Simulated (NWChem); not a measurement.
|  | SMILES | formula | geometry optimised at |
|---|---|---|---|
| A | [OH][BeH] | BeH2O | PBE0/def2-SVP |
| B | CSB | CH5BS | B3LYP/6-31G* (spherical d) |
| C | N[Se]N | N2H4Se | PBE-D3(BJ)/def2-SVP |
| D | [F][Ga]([SH])[SH] | GaH2S2F | PBE0/def2-SVP |

Rank by lowest singlet excitation energy, lowest first, as NWChem gives it at B3LYP/aug-cc-pVDZ, TDA. Flexible species stand in one conformer each, which need not be the lowest.

C (4.59 eV), D (4.88 eV), B (5.90 eV), A (7.70 eV)
